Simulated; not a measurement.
**Abstraction of Cl: SiH(CH3)Cl2 + AlF2 → SiH(CH3)Cl + AlClF2**

Species: SiH(CH3)Cl2 (methyldichlorosilane), singlet; AlF2 `[F][Al][F]`, doublet; SiH(CH3)Cl, doublet; AlClF2 `[F][Al]([F])[Cl]`, singlet. A radical takes Cl: the energy is the difference in strength between the Si–Cl bond broken and the Al–Cl bond made.

Shapes, held fixed at every level: PBE0-D4/def2-TZVP. Programs: an electronic-structure code. The zero-point and thermal change to 298 K, harmonic and unscaled (PBE0-D4/def2-TZVP), is -1.7 kJ/mol.

| level | kind | ΔH(298 K) (kJ/mol) | less CCSD(T)/CBS estimate |
| --- | --- | --- | --- |
| HF/def2-SVP | Hartree–Fock | -33.2 | -18.7 |
| BHLYP-D4/def2-TZVPP | global hybrid | -17.4 | -2.9 |
| r2SCAN0-D4/def2-TZVPP | global hybrid | -18.1 | -3.6 |
| MP2/def2-SVP | perturbation theory | -26.3 | -11.8 |
| MP2/def2-TZVPP | perturbation theory | -7.6 | +6.9 |
| CCSD(T)/def2-TZVPP | coupled cluster or CI | -17.1 | -2.6 |
| CCSD/def2-TZVPP | coupled cluster or CI | -19.8 | -5.3 |
| CCSD(T)/CBS estimate | coupled cluster or CI | -14.5 | 0.0 |

The highest level, CCSD(T)/CBS estimate, gives ΔH(298 K) = -14.5 kJ/mol; the levels span -33.2 to -7.6. The column of differences is taken from that level and isn't an error. No measured value is set beside it here. Open shells run unrestricted unless RO is named. The CBS estimate extrapolates MP2 from def2-TZVPP and def2-QZVPP and adds CCSD(T) − MP2 in the triple-zeta set, cores frozen.

Cost: 20 of the runs behind this (inputs of 3 to 8 atoms) took 0.45 s to 1.9 min of wall time each (median 3.9 s), on 2 to 4 threads of AMD EPYC 7R13 or Arm Neoverse V1 (where recorded), plus one NVIDIA H100 GPU for one of the runs. Some hosts and some GPUs were shared with other jobs. The program was a development build.
